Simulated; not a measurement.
Isolated molecules relaxed with PBE0-D4/def2-TZVP; ΔE leaves out vibrations. CBS: MP2 limit from def2 TZ/QZ plus the TZ coupled-cluster correction, frozen cores. This one scheme is used for every species. DFT in def2-TZVPP. B3LYP here is the variant with VWN-RPA as its local correlation; programs differ in this. For Ge outer-core shells are correlated without core-valence functions, which leaves a few kJ/mol of doubt a bond. Scalar relativity is left out up to krypton. One conformer a species, not always the lowest.

Reaction (cleavage of the Si–Ge bond): `CO[SiH2][GeH3]` + H₂S → `CO[SiH2]S` + GeH₄

```tsv
level	ΔE (kJ/mol)	difference from CCSD(T)/CBS
BLYP-D4	-47.6	4.5
PBE0-D4	-49.5	2.6
ωB97X-V	-53.7	-1.6
PBE-QIDH	-55.6	-3.5
PBE0	-50.9	1.2
B3LYP	-52.2	-0.1
HF/def2-SVP	-60.1	-8.0
MP2/def2-SVP	-56.7	-4.6
MP2/CBS(def2)	-58.5	-6.4
CCSD/CBS(def2)	-52.1	0.0
CCSD(T)/CBS	-52.1	0
```

Largest T1 diagnostic among the species: 0.012.

Leaving LDA and LC-ωPBE aside and taking each functional with its dispersion term where it has one, the values, not all of them listed here, spread over 12.9 kJ/mol, from B97M-V to PBE-D4. In def2-TZVPP, CCSD(T) changes the Hartree–Fock value by +10.8 kJ/mol (the triples alone add +0.0 kJ/mol) and MP2 changes it by +4.4 kJ/mol.

CCSD(T)/CBS has its own doubt, a few kJ/mol and more with outer-core shells, so smaller differences from it don't rank the levels.

Wall times of runs on species here (3 to 12 atoms): BLYP-D4/def2-TZVPP single point (4 runs), 0.2 to 2.6 s each on 2 to 4 threads; PBE0-D4/def2-TZVP vibrational analysis (4 runs), 2.9 s to 2.8 min each on 2 to 4 threads, plus one NVIDIA H100 GPU for one of the runs. They ran on AMD EPYC 7R13 or Arm Neoverse V1 (where recorded). Some hosts and some GPUs were shared, and the program was a development build.
